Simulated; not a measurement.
Values are calculated unless marked as measured or tabulated.
Es75+, 24 electrons, occupied as [Ar] 3d6. Level of theory: non-relativistic Kohn-Sham, LB94 model potential, spin-polarised, spherical densities, point nucleus; open shells are filled with parallel spins first (spin-orbit coupling, left out, can overturn this in heavy ions); relativity is left out, which matters for an element this heavy (a radial shooting solver on a logarithmic mesh with Libxc functionals).

Unscreened Slater integrals over Kohn-Sham orbitals (eV). They are taken over the spin-up orbitals.

integral    value
F0(3d,3d)  201.14
F2(3d,3d)  104.66
F4(3d,3d)  67.867
F0(3d,3p)  182.36
F2(3d,3p)  86.744
G1(3d,3p)  87.876
G3(3d,3p)  60.048
F0(3d,3s)  175.44
G2(3d,3s)  61.347
F0(3p,3p)  171.51
F2(3p,3p)  86.402
F0(3p,3s)  165.83
G1(3p,3s)  105.07
F0(3s,3s)  161.28

Derived for the open shells (J is the average intra-shell exchange parameter used in DFT+U). 3d: Racah B = F2/49 - 5 F4/441 = 1.366 eV, C = 35 F4/441 = 5.386 eV, C/B = 3.94, F4/F2 = 0.648, J = (F2 + F4)/14 = 12.32 eV.

Cost: the run behind this needed 0.14 s of wall time on one thread (processor not recorded).
